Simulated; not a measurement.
The same ligand exchange along the group Mg, Zn, Cd.

Program: an electronic-structure code. Geometries: PBE0-D4/def2-TZVP. ΔE: electronic, gas phase. CCSD(T)/CBS adds triple-zeta CCSD(T) − MP2 to the extrapolated MP2 energy (def2 sets, frozen cores). DFT in def2-TZVPP. B3LYP here is the variant with VWN-RPA as its local correlation; programs differ in this. def2 core potentials past Kr. For Cd, Mg outer-core shells are correlated without core-valence functions, which leaves a few kJ/mol of doubt a bond. Scalar relativity is left out up to krypton. One conformer a species, not always the lowest.

```csv
reaction,ωB97X-V (kcal/mol),B3LYP-D4 (kcal/mol),PBE0-D4 (kcal/mol),PBE-D4 (kcal/mol),CCSD(T)/CBS(def2) (kcal/mol)
`[SiH3][O][Mg][O][SiH3]` + `S[SiH]1CO1` → `[SiH3]S[SiH]1CO1` + `[OH][Mg][O][SiH3]`,14.0,14.2,11.6,10.5,15.0
`[SiH3][O][Zn][O][SiH3]` + `S[SiH]1CO1` → `[SiH3]S[SiH]1CO1` + `[OH][Zn][O][SiH3]`,10.9,10.8,8.0,6.2,10.6
`[SiH3][O][Cd][O][SiH3]` + `S[SiH]1CO1` → `[SiH3]S[SiH]1CO1` + `[OH][Cd][O][SiH3]`,10.9,10.6,7.9,6.1,10.1
```

Largest T1 diagnostic: 0.016, for `[OH][Zn][O][SiH3]`.

Wall-clock times of runs on species here: PBE0-D4/def2-TZVP vibrational analysis (7 runs), 53 s to 2.7 min each. They ran on 2 to 4 threads of various AMD EPYC and Arm Neoverse processors, plus one NVIDIA H100 GPU for 2 of the runs. Shared hosts and GPUs; development build.
